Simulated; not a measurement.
Reactions of `B[SiH](C)BF`.

Calculated with an electronic-structure code (gas phase, PBE0-D4/def2-TZVP geometries, no zero-point term in ΔE). CBS: MP2 limit from def2 TZ/QZ plus the TZ coupled-cluster correction, frozen cores. This one scheme is used for every species, atoms too. DFT in def2-TZVPP. B3LYP here is the variant with VWN-RPA as its local correlation; programs differ in this. Open shells (•) are unrestricted, without spin–orbit coupling. Spin–orbit coupling would lower the free atoms: a little for B, C, F, Si. Each species was taken in one conformer, which may not be the lowest.

| reaction | HF/CBS(def2) (eV) | PBE-D4 (eV) | PBE0-D4 (eV) | B3LYP-D4 (eV) |
| --- | --- | --- | --- | --- |
| `B[SiH](C)BF` + HCl → `B[SiH](C)Cl` + `BF` | -1.50 | -1.09 | -1.19 | -1.27 |
| `B[SiH](C)BF` → 2 B• + C• + F• + 7 H• + Si• | 34.41 | 44.68 | 44.24 | 44.29 |
| `B[SiH](C)BF` → `BCB[SiH2]F` | -0.49 | -0.22 | -0.29 | -0.34 |
| `B[SiH](C)BF` + `N[SiH3]` → `FBN[SiH3]` + `B[SiH2]C` | -1.81 | -1.48 | -1.56 | -1.64 |

(1) Give the CCSD(T)/CBS values in the same order. (An estimate is asked.)

Largest T1 diagnostic: 0.014, for `B[SiH](C)BF`.

## Answers

(1) The calculation gave: -1.28, 43.99, -0.39, -1.63 eV.

Wall-clock times of runs on species here (2 to 12 atoms): PBE0-D4/def2-TZVPP single point (8 runs), 0.2 to 4.1 s each; PBE0-D4/def2-TZVP vibrational analysis (7 runs), 1.5 s to 2.7 min each. They ran on 2 to 4 threads of various Arm Neoverse and Intel Xeon processors (where recorded). Some hosts were shared, so the times are rough. The program was a development build.
